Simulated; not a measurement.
Sm35+, configuration [Ar] 3d7 4d2 (not the ground configuration).

Calculated with a radial shooting solver on a logarithmic mesh with Libxc functionals: scalar-relativistic Kohn-Sham, exchange-only LDA, spin-polarised, spherical densities, point nucleus; open shells are filled with parallel spins first (spin-orbit coupling, left out, can overturn this in heavy ions).

Energy parts (hartree):
part                   energy
total              -9581.5007
kinetic            10292.6044
electron-nucleus  -21681.9453
Hartree             1975.4999
exchange            -167.6597

Orbitals (lengths in bohr, moments of r in powers of bohr; <r^-3> diverges for s and p1/2):
orbital  occ.  eigenvalue (hartree)      <r^4>  <r^-3>
1s up       1             -1772.899  1.319e-06       -
1s down     1             -1772.884  1.319e-06       -
2s up       1             -337.9559  0.0002087       -
2s down     1             -337.4664  0.0002082       -
2p up       3             -308.0620  0.0001539   10220
2p down     3             -307.6705  0.0001534   10240
3s up       1             -113.7791   0.007145       -
3s down     1             -113.2532   0.007148       -
3p up       3             -104.4601   0.007173    2312
3p down     3             -103.9244   0.007177    2303
3d up       5             -92.67912   0.005249   320.4
3d down     2             -92.04255   0.005272   319.6
4s up       0             -55.13026     0.1002       -
4s down     0             -54.44754     0.1004       -
4p up       0             -51.52587     0.1093   773.5
4p down     0             -50.84270     0.1098   775.6
4d up       2             -46.90941     0.1090   105.2
4d down     0             -46.22955     0.1095   106.0

The highest occupied level is 4d up at -1276.5 eV. The configuration is held as typed, so some empty levels lie below it. Spin moment in Bohr magnetons: 5. Summed over all electrons, <r^2> = 1.562 bohr^2, which gives a Langevin (diamagnetic) susceptibility term of -1.24 x 10^-6 cm^3/mol.

Timing: the calculation behind this needed 0.12 s of wall time on one thread (processor not recorded).
